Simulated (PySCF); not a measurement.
Isomers of CH3B2N. Gas-phase values, no solvent. One relaxed conformer stands for each flexible species; it need not be the lowest. Strings in code marks are SMILES.

All values below come from PBE0-D3(BJ)/def2-TZVP (PySCF). Excitations are Tamm–Dancoff values on a coarser integration grid. The basis has no diffuse functions, so Rydberg states are missing or too high.

```
species          LUMO (eV)  S1 excitation (TDA) (eV)
---------------  ---------  ------------------------
`BBC#N`                  ?                         ?
`B(=N)/C=B\[H]`      -1.83                      3.33
`NC1BB=1`            -2.14                         ?
`N(=C)B=B`           -2.86                         ?
`B=C=BN`             -1.15                      3.49
`B=NB=C`             -1.53                      2.79
`C=BB=N`             -2.39                      2.68
`BB=C=N`             -3.24                      1.32
`[H]/B=C/N=B`        -1.72                      2.40
`B1B(N)C=1`          -1.95                         ?
```

**Question.** Complete the blanks.

**Answer.** 
- `BBC#N`, LUMO (eV): -3.02
- `BBC#N`, S1 excitation (TDA) (eV): 4.24
- `NC1BB=1`, S1 excitation (TDA) (eV): 2.72
- `N(=C)B=B`, S1 excitation (TDA) (eV): 0.70
- `B1B(N)C=1`, S1 excitation (TDA) (eV): 3.36
